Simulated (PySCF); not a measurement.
Species: 2-ethyl-4-methylthiazole, C₆H₉NS.
SMILES with atom numbers: `[CH3:1][CH2:2][c:3]1[n:4][c:5]([CH3:6])[cH:7][s:8]1` (hydrogens: H9, H10, H11 on C1; H12, H13 on C2; H14, H15, H16 on C6; H17 on C7)

Computed by this run: PBE0-D3(BJ)/def2-SVP geometry optimisation, gas phase (PySCF 2.14.0); density fitting, grid level 2; the optimiser is geomeTRIC in internal coordinates, started from a GFN2-xTB structure.

Geometry at step 0:
```
atom  x, y, z in Å
C1     -2.8049   -0.0364    0.7206
C2     -1.9121    0.0465   -0.5182
C3     -0.4966   -0.2504   -0.1826
N4      0.4622    0.5976   -0.2147
C5      1.6584    0.0646    0.1588
C6      2.8726    0.9271    0.1754
C7      1.6013   -1.2525    0.4914
S8     -0.0034   -1.8573    0.3342
H9     -3.8318    0.2066    0.4602
H10    -2.7794   -1.0399    1.1398
H11    -2.4633    0.6647    1.4783
H12    -1.9506    1.0503   -0.9433
H13    -2.2631   -0.6671   -1.2677
H14     2.9923    1.4112   -0.7917
H15     3.7572    0.3374    0.3990
H16     2.7612    1.7064    0.9278
H17     2.3931   -1.8967    0.8159
```

**Question.** Give the atomic forces at this geometry.

**Answer.** 
```
atom  Fx (eV/Å)  Fy (eV/Å)  Fz (eV/Å)
  C1      0.221      0.069     -0.542
  C2     -0.188     -0.177      0.591
  C3     -0.401     -0.653     -0.097
  N4      0.213      0.870     -0.180
  C5      0.297      0.159      0.015
  C6     -0.350     -0.344      0.028
  C7     -0.419     -0.286     -0.005
  S8      0.026      0.256     -0.064
  H9     -0.467      0.075     -0.038
 H10     -0.048     -0.373      0.239
 H11      0.106      0.254      0.344
 H12      0.079      0.222     -0.188
 H13     -0.133     -0.123     -0.299
 H14      0.103      0.214     -0.349
 H15      0.383     -0.137      0.082
 H16      0.024      0.340      0.266
 H17      0.551     -0.364      0.196
```

The largest, 0.91 eV/Å, acts on N4; the rms over all components is 0.304 eV/Å. The forces sum to zero within rounding, as they must for an isolated molecule in no field.

**Question.** Give the force on N4 in Eh/bohr and in nN.

**Answer.** 0.913 eV/Å ÷ 51.422 = 0.01776 Eh/bohr, and 0.913 eV/Å × 1.602 = 1.46 nN.

**Question.** How far is this geometry from the end of the optimisation?

**Answer.** 0.057 eV above it, and 0.040 Å rms away after alignment. The bonds farthest from their final lengths, with half the difference of the two atoms' forces along the bond (positive lengthens):

| bond | now (Å) | final (Å) | force along bond (eV/Å) |
| --- | --- | --- | --- |
| C3–N4 | 1.280 | 1.298 | +0.73 |
| C7–H17 | 1.071 | 1.088 | +0.41 |
| C3–S8 | 1.759 | 1.745 | -0.35 |
| C1–H9 | 1.087 | 1.100 | +0.27 |
| C1–H10 | 1.088 | 1.101 | +0.35 |
| C1–H11 | 1.087 | 1.100 | +0.35 |

The angle farthest from its final value is C1–C2–C3, 111.3° against 113.5°.

Of the 6 listed bonds off by 0.010 Å or more, this force points towards the final length in 6.

The cost below is that of the whole optimisation. Hardware: an Intel Xeon Platinum 8375C at 2.90 GHz with one thread, shared host. Cost: 54 s, 0.77 GiB resident at most.
